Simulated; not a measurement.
# Nudged elastic band run: Zr5S8

The input (input.yaml):

```yaml
crystal:
  lattice:
    - [7.36, 0.0, 0.0]
    - [-3.68, 6.373947, 0.0]
    - [0.0, 0.0, 14.9]
  atoms:
    - { symbol: Zr, position: [-0.00409739, -0.00177627, 0.16797446] }
    - { symbol: S, position: [0.33382152, 0.16739347, 0.26819286] }
    - { symbol: S, position: [0.1642626, 0.33201638, 0.07015493] }
    - { symbol: Zr, position: [0.00257093, 0.50173241, 0.16781625] }
    - { symbol: S, position: [0.32491797, 0.66261331, 0.2706395] }
    - { symbol: S, position: [0.16423274, 0.83284522, 0.07015692] }
    - { symbol: Zr, position: [0.4998802, 0.0032751, 0.16550308] }
    - { symbol: S, position: [0.84019342, 0.18593022, 0.27511701] }
    - { symbol: S, position: [0.66893628, 0.33468197, 0.06822045] }
    - { symbol: Zr, position: [0.49978017, 0.49678717, 0.165307] }
    - { symbol: S, position: [0.84052835, 0.65509595, 0.27502523] }
    - { symbol: S, position: [0.665077, 0.83296006, 0.06832395] }
    - { symbol: Zr, position: [0.67042381, 0.8353752, 0.33468249] }
basis:
  ecutwfc: 420.0
kpoints:
  mp_grid: { grid: [2, 2, 1] }
hamiltonian:
  xc: pbe
scf:
  occupations: { method: gaussian, width: 0.02 }
  lower_state_search: "off"
neb:
  images: 5
  f_tol: 0.05
  initial_path: idpp
  max_iterations: 80
  final_atoms:
    - { symbol: Zr, position: [-0.00501168, 0.00501168, 0.16642616] }
    - { symbol: S, position: [0.32901496, 0.15802991, 0.27448343] }
    - { symbol: S, position: [0.15823566, 0.32911783, 0.06747868] }
    - { symbol: Zr, position: [-0.00501168, 0.48997664, 0.16642616] }
    - { symbol: S, position: [0.32901495, 0.67098504, 0.27448343] }
    - { symbol: S, position: [0.16666667, 0.83333333, 0.07711363] }
    - { symbol: Zr, position: [0.51002336, 0.00501168, 0.16642616] }
    - { symbol: S, position: [0.83333333, 0.16666667, 0.26939251] }
    - { symbol: S, position: [0.67088217, 0.32911783, 0.06747868] }
    - { symbol: Zr, position: [0.5, 0.5, 0.16097169] }
    - { symbol: S, position: [0.84197009, 0.67098504, 0.27448343] }
    - { symbol: S, position: [0.67088217, 0.84176433, 0.06747868] }
    - { symbol: Zr, position: [0.5, 0.5, 0.34655197] }
  order_check: true
```

Launched with:

```bash
$ dft run input.yaml --threads 2 --pin off --max-ram 5120MiB --backend cpu --events-out ev --progress --plain --runs-dir out
```

Output, in part (warnings, iteration lines):

```
NEB end point (image 0): max|allowed force component| = 1.500e-2 eV/Å (the criterion of neb.relax_end_points is 1.000e-2)
NEB end point (image 6): max|allowed force component| = 7.109e-3 eV/Å (the criterion of neb.relax_end_points is 1.000e-2)
NEB iter   1: max|band force component| = 2.572e0 eV/Å  barrier→ = 1.9307 eV  barrier← = 1.3201 eV  Δτ_max = 0.2000 Å  (93 SCF iters)
NEB iter   2: max|band force component| = 1.725e0 eV/Å  barrier→ = 1.5971 eV  barrier← = 0.9866 eV  Δτ_max = 0.1358 Å  (61 SCF iters)
NEB iter   3: max|band force component| = 5.250e-1 eV/Å  barrier→ = 1.3217 eV  barrier← = 0.7111 eV  CI = image 3  Δτ_max = 0.2000 Å  (51 SCF iters)
NEB iter   4: max|band force component| = 7.817e-1 eV/Å  barrier→ = 1.3187 eV  barrier← = 0.7081 eV  CI = image 3  Δτ_max = 0.0535 Å  (52 SCF iters)
NEB iter   5: max|band force component| = 1.600e-1 eV/Å  barrier→ = 1.2810 eV  barrier← = 0.6704 eV  CI = image 3  Δτ_max = 0.0195 Å  (46 SCF iters)
NEB iter   6: max|band force component| = 1.014e-1 eV/Å  barrier→ = 1.2757 eV  barrier← = 0.6651 eV  CI = image 3  Δτ_max = 0.0211 Å  (40 SCF iters)
NEB iter   7: max|band force component| = 6.774e-2 eV/Å  barrier→ = 1.2737 eV  barrier← = 0.6631 eV  CI = image 3  Δτ_max = 0.0117 Å  (40 SCF iters)
NEB iter   8: max|band force component| = 2.903e-2 eV/Å  barrier→ = 1.2733 eV  barrier← = 0.6627 eV  CI = image 3  Δτ_max = 0.0000 Å  (394 SCF iters)
```

The run converged. By the program's own check the climbing image is a first-order saddle point (lowest curvatures found: -3.49 and 1.25 eV/Å²). Limits of this set-up: coarse k mesh, slab without dipole correction, a typed lattice constant that wasn't relaxed here.

Final band (atoms are numbered from 1 in the order of the input):

```csv
image,path coordinate (Å),energy (eV),Zr1–Zr13 (Å),Zr7–Zr13 (Å),S8–Zr13 (Å)
0,0.00,0.00,3.24,3.32,2.40
1,0.50,0.19,3.40,3.40,2.50
2,0.99,0.82,3.55,3.55,2.84
3,1.49,1.27,3.80,3.80,3.42
4,1.88,1.05,4.05,4.05,3.84
5,2.28,0.73,4.34,4.32,4.19
6,2.67,0.61,4.56,4.56,4.40
```

The run took 6.2 min on 2 threads of Intel(R) Xeon(R) Platinum 8488C (Sapphire Rapids), with other jobs on the host, peak memory 1.7 GiB.
